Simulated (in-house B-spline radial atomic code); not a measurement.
Orbital energies and mean radii along the 5-electron series, configuration [He] 2s2 2p1. The effective charge is n√(-2ε), a non-relativistic measure. Computed with a B-spline radial code for spherical atoms: Dirac-Hartree-Fock, average of the configuration, finite nuclei.

| ion | Z | energy of 2p3/2 (Eh) | mean radius of 2p3/2 (bohr) | energy of 1s1/2 (Eh) | mean radius of 1s1/2 (bohr) | energy of 2p1/2 (Eh) | mean radius of 2p1/2 (bohr) | effective charge of 2p3/2 |
| --- | --- | --- | --- | --- | --- | --- | --- | --- |
| W69+ | 74 | -638.6 | 0.067905 | -2868.64 | 0.018268 | -693.24 | 0.060733 | 71.476 |
| Re70+ | 75 | ? | ? | ? | ? | ? | ? | ? |
| Os71+ | 76 | -675.76 | 0.065956 | -3043.94 | 0.01766 | -737.48 | 0.058556 | 73.526 |
| Ir72+ | 77 | -694.76 | 0.065019 | -3134.13 | 0.017366 | -760.29 | 0.057504 | 74.553 |
| Pt73+ | 78 | -714.03 | 0.064107 | -3226.04 | 0.017079 | -783.58 | 0.056475 | 75.58 |
| Au74+ | 79 | ? | ? | ? | ? | ? | ? | ? |
| Hg75+ | 80 | -753.42 | 0.06235 | -3415.16 | 0.016522 | -831.62 | 0.054483 | 77.636 |
| Tl76+ | 81 | -773.53 | 0.061504 | -3512.44 | 0.016253 | -856.39 | 0.053518 | 78.665 |
| Pb77+ | 82 | -793.92 | 0.060679 | -3611.57 | 0.015989 | -881.67 | 0.052573 | 79.696 |
| Bi78+ | 83 | ? | ? | ? | ? | ? | ? | ? |
| Po79+ | 84 | -835.56 | 0.059086 | -3815.51 | 0.015476 | -933.84 | 0.050737 | 81.759 |
| At80+ | 85 | -856.8 | 0.058318 | -3920.46 | 0.015227 | -960.74 | 0.049845 | 82.791 |
| Rn81+ | 86 | -878.33 | 0.057567 | -4027.24 | 0.014983 | -988.21 | 0.04897 | 83.825 |

(1) Fill in the row of Re70+.

(2) Fill in the row of Au74+.

(3) Fill in the row of Bi78+.

(4) How does the screening of 2p3/2 change?

Results:

(1) energy of 2p3/2 (Eh): -657.05; mean radius of 2p3/2 (bohr): 0.066917; energy of 1s1/2 (Eh): -2955.46; mean radius of 1s1/2 (bohr): 0.017961; energy of 2p1/2 (Eh): -715.13; mean radius of 2p1/2 (bohr): 0.059632; effective charge of 2p3/2: 72.501.

(2) energy of 2p3/2 (Eh): -733.59; mean radius of 2p3/2 (bohr): 0.063217; energy of 1s1/2 (Eh): -3319.71; mean radius of 1s1/2 (bohr): 0.016798; energy of 2p1/2 (Eh): -807.35; mean radius of 2p1/2 (bohr): 0.055469; effective charge of 2p3/2: 76.607.

(3) energy of 2p3/2 (Eh): -814.6; mean radius of 2p3/2 (bohr): 0.059873; energy of 1s1/2 (Eh): -3712.59; mean radius of 1s1/2 (bohr): 0.01573; energy of 2p1/2 (Eh): -907.49; mean radius of 2p1/2 (bohr): 0.051646; effective charge of 2p3/2: 80.727.

(4) Z less the effective charge goes from 2.52 at Z = 74 to 2.18 at Z = 86; as the effective charge is taken from the energy by the non-relativistic formula, relativistic binding enters this too.

Cost: 13 timed runs behind this took 0.22 to 0.65 s of wall time each (median 0.35 s), on one thread (processor not recorded).
